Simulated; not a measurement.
`C[O][GeH]([CH3])[SeH]` + `CC[SiH3]` → `CC[SiH2][SeH]` + `C[O][GeH2][CH3]`  (formal exchange of groups at the Se–Ge bond)

Isolated molecules relaxed with PBE0-D4/def2-TZVP; ΔE leaves out vibrations. CCSD(T)/CBS is the MP2 limit (def2-TZVPP, def2-QZVPP) plus CCSD(T) − MP2 in def2-TZVPP, frozen cores. Functionals use def2-TZVPP. B3LYP here is the variant with VWN-RPA as its local correlation; programs differ in this. For Ge, Se outer-core shells are correlated without core-valence functions, which leaves a few kJ/mol of doubt a bond. Scalar relativity is left out up to krypton. One conformer a species, not always the lowest.

```tsv
level	ΔE (kcal/mol)
r2SCAN-D4	1.1
ωB97M-V	1.0
B3LYP	1.2
HF/def2-QZVPP	0.7
MP2/def2-QZVPP	0.9
SCS-MP2/def2-QZVPP	0.9
HF/CBS(def2)	0.7
MP2/CBS(def2)	0.6
```

Question: What does CCSD(T)/CBS give? (An estimate is asked.)

Answer: The calculation gave: +0.6 kcal/mol. The listed levels differ from it by 0.5, 0.4, 0.6, 0.1, 0.3, 0.3, 0.1, 0.0 kcal/mol.

Largest T1 diagnostic among the species: 0.011.

CCSD(T)/CBS has its own doubt, a few kJ/mol and more with outer-core shells, so smaller differences from it don't rank the levels.

Wall-clock times of runs on species here: PBE0-D4/def2-TZVP vibrational analysis (2 runs), 90 s to 1.7 min each. They ran on 2 to 4 threads of Intel Xeon 6975P-C (where recorded). Some shared hosts; development build.
